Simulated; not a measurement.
Species: the radium ion Ra15+. Configuration: [Xe] 4f14 5d5.

Calculated with a radial shooting solver on a logarithmic mesh with Libxc functionals: scalar-relativistic Kohn-Sham, PBE, spin-polarised, spherical densities, finite nucleus; open shells are filled with parallel spins first (spin-orbit coupling, left out, can overturn this in heavy ions); Fermi nuclear charge, rms radius 5.7211 fm.

Energy parts (eV):
| part | energy |
|---|---|
| total | -677349.28 |
| kinetic | 782497.48 |
| electron-nucleus | -1682774.72 |
| Hartree | 234523.66 |
| exchange-correlation | -11595.70 |

Orbitals (lengths in bohr, moments of r in powers of bohr):
orbital  occ.  eigenvalue (eV)  <1/r>
1s up       1        -104402.7  113.5
1s down     1        -104402.7  113.5
2s up       1        -19419.13  26.72
2s down     1        -19418.09  26.72
2p up       3        -16415.85  22.83
2p down     3        -16414.96  22.83
3s up       1        -5024.869  9.885
3s down     1        -5024.429  9.885
3p up       3        -4180.559  8.777
3p down     3        -4180.075  8.777
3d up       5        -3395.999  8.184
3d down     5        -3395.209  8.184
4s up       1        -1438.177  4.301
4s down     1        -1437.211  4.299
4p up       3        -1161.206  3.825
4p down     3        -1160.299  3.824
4d up       5        -864.9850  3.455
4d down     5        -863.9040  3.456
4f up       7        -544.8665  3.106
4f down     7        -543.6240  3.111
5s up       1        -504.4353  1.942
5s down     1        -498.9353  1.955
5p up       3        -417.4672  1.713
5p down     3        -411.1400  1.722
5d up       5        -318.6369  1.476
5d down     0        -311.9850  1.477

The highest occupied level is 5d up at -318.64 eV. For comparison, the ionisation energy in NIST's Atomic Spectra Database is 324 eV (theoretical). In exact Kohn-Sham theory the highest level is minus the ionisation energy, but local and semilocal functionals leave it too shallow, through self-interaction and a potential that decays too fast; potentials with the right tail come closer. The density falls to 0.001 e/bohr^3 at r = 2.01 bohr. The electron density at the nucleus is 4.847e+06 e/bohr^3 (large components only). The spin density at the nucleus is -82.96 e/bohr^3 (1s -1.75, 2s -16.90, 3s 0.78, 4s 16.49, 5s -81.57).

The calculation behind this took 0.27 s of wall time on one thread (processor not recorded).
